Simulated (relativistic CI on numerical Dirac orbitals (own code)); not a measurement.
# Ra LXIII: computed level list

Method of calculation: Dirac-Coulomb-Breit CI, orbitals from a KLI potential per configuration, QED by a radiative potential, unscaled Slater integrals (own radial code, finite nucleus).

Configurations in the expansion (outside the closed core [Ne]): 3s²3p⁶3d⁸, 3s²3p⁵3d⁹, 3s²3p⁴3d¹⁰, 3s3p⁶3d⁹, 3p⁶3d¹⁰, 3s3p⁵3d¹⁰, 3s²3p⁶3d⁷4s, 3s²3p⁶3d⁷4p, 3s²3p⁴3d⁹4s, 3s²3p⁶3d⁷4d, 3s²3p⁴3d⁹4p, 3s²3p⁵3d⁸4s, 3s²3p⁶3d⁷4f, 3s²3p⁴3d⁹4d, 3s²3p⁵3d⁸4p, 3s3p⁵3d⁹4s, 3s²3p⁶3d⁶4s², 3s3p⁵3d⁹4p, 3s²3p⁵3d⁸4d, 3s²3p⁶3d⁶4s4p, 3s3p⁶3d⁸4s, 3s3p⁵3d⁹4d, 3s²3p⁵3d⁸4f, 3s²3p⁶3d⁷5s, 3p⁶3d⁹4s, 3s²3p⁶3d⁶4p², 3s²3p⁶3d⁶4s4d, 3s²3p⁶3d⁷5p, 3s3p⁶3d⁸4p, 3s²3p⁵3d⁷4s², 3p⁶3d⁹4p, 3s²3p⁶3d⁶4p4d, 3s²3p⁶3d⁷5d, 3s²3p⁶3d⁷5f, 3s²3p⁵3d⁷4s4p, 3s²3p⁶3d⁷5g. Levels of other configurations are missing.

The lowest level is 3s²3p⁶3d⁸ ³F4, with 84 % of that term; Hund's rules for 3s²3p⁶3d⁸ give ³F with J = 4, in agreement.

| No. | Configuration | Term | J | E (eV) | % | Next component (%) | Landé g | Lifetime (s) |
| --- | --- | --- | --- | --- | --- | --- | --- | --- |
| 1 | 3s²3p⁶3d⁸ | ³F | 4 | 0.00 | 84 | 16 ¹G | 1.194 |  |
| 2 | 3s²3p⁶3d⁸ | ¹D | 2 | 11.60 | 49 | 43 ³P | 1.172 | 1.11e+01 |
| 3 | 3s²3p⁶3d⁸ | ¹S | 0 | 37.85 | 54 | 46 ³P |  | 4.37e-02 |
| 4 | 3s²3p⁶3d⁸ | ³F | 3 | 152.29 | 100 |  | 1.066 | 2.33e-08 |
| 5 | 3s²3p⁶3d⁸ | ³P | 2 | 164.51 | 51 | 29 ³F | 1.143 | 4.12e-08 |
| 6 | 3s²3p⁶3d⁸ | ¹G | 4 | 170.22 | 84 | 16 ³F | 1.022 | 8.80e-08 |
| 7 | 3s²3p⁶3d⁸ | ³P | 1 | 171.57 | 100 |  | 1.485 | 3.26e-08 |
| 8 | 3s²3p⁶3d⁸ | ³F | 2 | 313.54 | 63 | 31 ¹D | 0.800 | 1.55e-08 |
| 9 | 3s²3p⁶3d⁸ | ³P | 0 | 344.61 | 54 | 46 ¹S |  | 1.29e-08 |
| 10 | 3s²3p⁵3d⁹ | ³F° | 4 | 612.88 | 100 |  | 1.233 | 1.02e-12 |
| 11 | 3s²3p⁵3d⁹ | ¹D° | 2 | 625.35 | 51 | 39 ³P° | 1.174 | 4.72e-13 |
| 12 | 3s²3p⁵3d⁹ | ³D° | 3 | 645.51 | 76 | 20 ¹F° | 1.239 | 2.38e-13 |
| 13 | 3s²3p⁵3d⁹ | ¹P° | 1 | 659.46 | 56 | 35 ³P° | 1.117 | 3.25e-13 |
| 14 | 3s²3p⁵3d⁹ | ³D° | 2 | 784.10 | 54 | 18 ³F° | 1.064 | 3.46e-13 |
| 15 | 3s²3p⁵3d⁹ | ³P° | 0 | 794.15 | 100 |  |  | 3.79e-13 |
| 16 | 3s²3p⁵3d⁹ | ³P° | 1 | 795.66 | 49 | 43 ³D° | 1.011 | 3.30e-13 |
| 17 | 3s²3p⁵3d⁹ | ³F° | 3 | 795.94 | 55 | 43 ¹F° | 1.035 | 3.54e-13 |
| 18 | 3s²3p⁴3d¹⁰ | ³P | 2 | 1264.96 | 67 | 32 ¹D | 1.319 | 1.72e-13 |
| 19 | 3s²3p⁴3d¹⁰ | ¹S | 0 | 1291.92 | 65 | 35 ³P |  | 1.61e-13 |
| 20 | 3s²3p⁵3d⁹ | ³P° | 2 | 1381.01 | 48 | 36 ³D° | 1.278 | 4.88e-14 |
| 21 | 3s²3p⁵3d⁹ | ³F° | 3 | 1389.30 | 40 | 38 ¹F° | 1.089 | 4.52e-14 |
| 22 | 3s²3p⁵3d⁹ | ³F° | 2 | 1514.26 | 74 | 20 ¹D° | 0.748 | 1.02e-13 |
| 23 | 3s²3p⁵3d⁹ | ³D° | 1 | 1555.36 | 48 | 35 ¹P° | 0.822 | 4.08e-14 |
| 24 | 3s3p⁶3d⁹ | ³D | 3 | 1689.08 | 100 |  | 1.316 | 5.05e-14 |
| 25 | 3s3p⁶3d⁹ | ¹D | 2 | 1703.58 | 52 | 47 ³D | 1.067 | 5.10e-14 |
| 26 | 3s3p⁶3d⁹ | ³D | 1 | 1845.43 | 100 |  | 0.483 | 5.24e-14 |
| 27 | 3s3p⁶3d⁹ | ³D | 2 | 1852.87 | 52 | 45 ¹D | 1.074 | 5.86e-14 |
| 28 | 3s²3p⁴3d¹⁰ | ³P | 1 | 2006.99 | 100 |  | 1.485 | 4.06e-14 |
| 29 | 3s²3p⁴3d¹⁰ | ¹D | 2 | 2025.36 | 66 | 31 ³P | 1.134 | 3.52e-14 |
| 30 | 3s3p⁵3d¹⁰ | ³P° | 2 | 2305.17 | 100 |  | 1.481 | 7.55e-14 |
| 31 | 3s3p⁵3d¹⁰ | ¹P° | 1 | 2350.48 | 62 | 38 ³P° | 1.171 | 3.68e-14 |
| 32 | 3s²3p⁶3d⁷4s | ⁵F | 5 | 2546.32 | 55 | 39 ³G | 1.281 | 7.19e-11 |
| 33 | 3s²3p⁶3d⁷4s | ³F | 4 | 2550.81 | 43 | 21 ¹G | 1.120 | 1.46e-11 |
| 34 | 3s²3p⁶3d⁷4s | ³P | 2 | 2564.16 | 51 | 18 ³D | 1.400 | 2.56e-11 |
| 35 | 3s²3p⁶3d⁷4s | ¹P | 1 | 2565.93 | 32 | 31 ³P | 0.992 | 1.67e-11 |
| 36 | 3s²3p⁶3d⁷4s | ³D | 3 | 2573.61 | 53 | 22 ⁵P | 1.335 | 2.02e-11 |
| 37 | 3s²3p⁶3d⁷4s | ¹D | 2 | 2576.30 | 31 | 22 ³D | 1.065 | 1.22e-11 |
| 38 | 3s²3p⁶3d⁷4p | ³F° | 4 | 2675.56 | 34 | 28 ⁵D° | 1.256 | 1.07e-11 |
| 39 | 3s²3p⁶3d⁷4p | ³G° | 5 | 2677.56 | 37 | 16 ³H° | 1.147 | 1.43e-11 |
| 40 | 3s²3p⁶3d⁷4p | ³P° | 1 | 2692.60 | 30 | 21 ³D° | 1.332 | 1.09e-11 |
| 41 | 3s²3p⁶3d⁷4p | ³D° | 2 | 2693.40 | 29 | 23 ³F° | 1.062 | 1.45e-11 |
| 42 | 3s²3p⁶3d⁷4s | ⁵F | 4 | 2700.25 | 72 | 11 ³F | 1.267 | 5.16e-11 |
| 43 | 3s²3p⁶3d⁷4p | ³P° | 2 | 2702.28 | 28 | 27 ³D° | 1.291 | 7.06e-12 |
| 44 | 3s²3p⁶3d⁷4s | ³F | 3 | 2703.15 | 46 | 34 ⁵F | 1.067 | 1.93e-11 |
| 45 | 3s²3p⁶3d⁷4p | ³F° | 3 | 2703.47 | 27 | 23 ³D° | 1.110 | 9.40e-12 |

Energies count from the lowest computed level; ° marks odd parity; lifetimes are radiative, by E1, M1, E2, M2 decay to levels of this space only.

The mean weight of the leading LS term, summed over parents, in these 45 levels is 60 %, and that of the leading jj configuration (from the same eigenvectors) 99 %, so jj coupling describes them better and the LS labels are nominal.

At this charge energies of transitions that change n are usually good to better than 1 %, and those within a shell (Δn = 0) to a few per cent.

LS names give the leading component of a level, which can be under half, so a name can repeat, a term be missing and a line seem to break the LS rules.

Run time: the calculation behind this took 13 s on one thread (processor not recorded).
